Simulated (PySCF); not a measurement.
# Electric field gradients of SMILES C[N+]#[C-]->[Pt]([C]#N)([C]#N)<-[C-]#[N+]C, C$_{6}$H$_{6}$N$_{4}$Pt

Geometry (Å), atoms numbered from 1 in this order:
```xyz
17

Pt    0.9207    0.9205   -0.0472
C     2.9130    0.9130   -0.1420
N     4.0716    0.8325   -0.1967
C     0.9265    2.9151   -0.0747
N     0.8571    4.0756   -0.0886
C    -1.0441    1.0652    0.0438
N    -2.1898    1.2531    0.0936
C    -3.5561    1.5822    0.1487
H    -3.6647    2.6746    0.2094
H    -4.0173    1.1222    1.0340
H    -4.0653    1.2175   -0.7547
C     1.0544   -1.0473   -0.0297
N     1.2370   -2.1949   -0.0280
C     1.5653   -3.5626   -0.0270
H     2.6585   -3.6737   -0.0615
H     1.1234   -4.0544   -0.9051
H     1.1812   -4.0392    0.8860
```

Method: field gradients with picture change at PBE0/pcSseg-1 (x2c-TZVPall-2c with s functions decontracted on Pt), spin–orbit X2C-1e with SNSO screening, isolated molecule, Gaussian nuclear model, PBE0-D3(BJ)/def2-SVP geometry; PySCF integrals, density fitting.

Quadrupole moments (barn): 14N 0.02044.

Question: Give Vzz, the asymmetry η and eQq/h.

Answer: 
| nucleus | atoms | Vzz (au) | η | eQq/h (MHz) |
| --- | --- | --- | --- | --- |
| 14N | N3/N5 | -0.958 | 0.13 | -4.60 |
| 14N | N7/N13 | 0.200 | 0.13 | 0.96 |

Question: What do the heavy atoms' gradients become without picture change?

Answer: 
```csv
atoms,with picture change,without
Pt1,5.802,8.584
```

Vzz in au. Without picture change the untransformed operator acts on decoupled orbitals, whose amplitude near the nucleus is too large.

Time and hardware: the PySCF run behind this (17 atoms in its input) took 19 min (wall time) on one thread of Arm Neoverse V1, with a peak memory of 2.5 GiB. The host was shared with other jobs, which can slow a run.
